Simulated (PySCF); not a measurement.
Below is a simulated gas-phase C 1s photoelectron spectrum of cis-Si(NCMe)2Cl4, `CC#N->[Si](Cl)(Cl)(Cl)(Cl)<-N#CC`.

Every computed line was given a Gaussian of 0.7 eV full width at half maximum and an area set by the number of equivalent atoms; the highest printed point is 100. The calculation used delta-SCF UKS SCAN, pcX-2 on the ionised atom, pcseg-1 elsewhere, spin-free X2C in PySCF 2.14.0.

(binding energy (eV), intensity): (292.2, 0), (292.3, 1), (292.4, 1), (292.5, 4), (292.6, 8), (292.7, 16), (292.8, 28), (292.9, 44), (293.0, 63), (293.1, 82), (293.2, 95), (293.3, 100), (293.4, 95), (293.5, 81), (293.6, 62), (293.7, 43), (293.8, 27), (293.9, 15), (294.0, 8), (294.1, 3), (294.2, 1), (294.3, 1), (294.4, 0)

Q: Count the maxima, the lines and the sites behind this envelope.

A: The curve has 1 maximum (at 293.3 eV). Under it lie 2 lines from 2 inequivalent carbon sites. At this width some lines have no maximum of their own.

Q: Decompose the envelope and assign each component. Bonds: Si1–N2, Si1–Cl8, Si1–N9, Si1–Cl15, Si1–Cl16, Si1–Cl17, N2–C3, C3–C4, N9–C10, C10–C11. Hydrogens: H5, H6, H7 on C4; H12, H13, H14 on C11.

A: 
```json
{"position (eV)": "293.21", "relative area": "2", "line": "C 1s", "atoms": "C3/C10", "environment": "carbon bonded to C and N"}
{"position (eV)": "293.38", "relative area": "2", "line": "C 1s", "atoms": "C4/C11", "environment": "carbon bonded to C and 3 H"}
```

Q: What are the centre and the root-mean-square width of the whole band?

A: The area-weighted mean of the lines is 293.30 eV. Their own spread about it is 0.09 eV (rms) and each Gaussian has σ = 0.7/2.355 = 0.30 eV; the variances add, which gives 0.31 eV.

Q: Above which line width would these two lines show one maximum?

A: Two equal Gaussians merge once their distance is under 2σ = FWHM/1.177. With 0.17 eV between them that is a full width over 0.20 eV.

The 2 C 1s values lie within 0.17 eV of each other; Gaussian lines of 0.5 eV full width would blend them into one maximum.

No satellites, vibrations or lifetime broadening are included. The first atom of each set that the bonding makes equivalent was ionised and stands for the set. The unrestricted hole states depart most from a pure doublet (⟨S²⟩ = 0.75; over 0.85 named) for C 1s of C3/C10 (0.88), which makes this value less certain. Isolated species at its PBE0-D3(BJ)/def2-SVP geometry, gas phase.

The PySCF run behind this (17 atoms in its input) took 62 s (wall time) on 2 threads of Intel Xeon 6975P-C, with a peak memory of 1.2 GiB. The host was shared with other jobs, which can slow a run.
